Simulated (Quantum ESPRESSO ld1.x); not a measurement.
Results of a calculation; reference values are marked as such.
Problem. Isoelectronic series with 15 electrons, each ion in its NIST ground configuration. Code: ld1.x of Quantum ESPRESSO 7.5. Model: Dirac Kohn-Sham, LDA (Slater exchange, VWN5 correlation), spin-unpolarised, spherical densities, point nucleus; open shells fill j = l - 1/2 first. Total energies (hartree) and orbital eigenvalues (hartree) (* marks an orbital that is empty in some or all of the ions):

ion    configuration  E (hartree)     3d3/2*      3p3/2      3p1/2
Tb50+   [Ne] 3s2 3p3     -9216.32  -154.9562  -162.0782  -169.3431
Ho52+   [Ne] 3s2 3p3     -9856.47  -167.1770  -174.5797  -182.9577
Tm54+   [Ne] 3s2 3p3    -10522.28  -179.8767  -187.5623  -197.1871
Lu56+   [Ne] 3s2 3p3    -11214.40  -193.0579  -201.0287  -212.0471
Ta58+   [Ne] 3s2 3p3    -11933.55  -206.7234  -214.9818  -227.5545
Re60+   [Ne] 3s2 3p3    -12680.48  -220.8762  -229.4246  -243.7275
Ir62+   [Ne] 3s2 3p3    -13456.02  -235.5193  -244.3603  -260.5859
Au64+   [Ne] 3s2 3p3    -14261.06  -250.6558  -259.7920  -278.1511
Tl66+   [Ne] 3s2 3p3    -15096.59  -266.2890  -275.7231  -296.4465
Bi68+   [Ne] 3s2 3p3    -15963.66  -282.4222  -292.1570  -315.4972
At70+   [Ne] 3s2 3p3    -16863.45  -299.0590  -309.0973  -335.3310
Fr72+   [Ne] 3s2 3p3    -17797.23  -316.2028  -326.5476  -355.9782
Ac74+   [Ne] 3s2 3p3    -18766.40  -333.8575  -344.5116  -377.4718
Pa76+   [Ne] 3s2 3p3    -19772.52  -352.0266  -362.9932  -399.8484
Np78+   [Ne] 3s2 3p3    -20817.32  -370.7143  -381.9963  -423.1484
Am80+   [Ne] 3s2 3p3    -21902.70  -389.9244  -401.5250  -447.4165
Es84+   [Ne] 3s2 3p3    -24204.05  -429.9283  -442.1753  -499.0618

Estimate the row of Bk82+ ([Ne] 3s2 3p3).

Solution. E (hartree) -23030.80; 3d3/2* -409.6610; 3p3/2 -421.5833; 3p1/2 -472.7024.

Run times: 18 timed runs behind this took 0.57 to 1 s of wall time each (median 0.66 s), on one thread (processor not recorded).
